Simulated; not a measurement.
Species: Tc+. Configuration: [Kr] 4d5 5d1 (not the ground configuration). Calculated with a radial shooting solver on a logarithmic mesh with Libxc functionals: non-relativistic Kohn-Sham, AM05, spin-unpolarised, spherical densities, point nucleus; relativity is left out, which matters for an element this heavy.

X-ray form factor f0, the Fourier transform of the density (f0(0) = 42):

sin(theta)/lambda (1/angstrom),f0 (electrons)
0.05,40.860
0.1,38.827
0.15,36.595
0.2,34.080
0.25,31.513
0.3,29.111
0.4,25.106
0.5,22.134
0.6,19.879
0.8,16.355
1,13.329
1.25,10.204
1.5,8.025
2,5.835

Time and hardware: the run behind this took 0.1 s of wall time on one thread (processor not recorded).
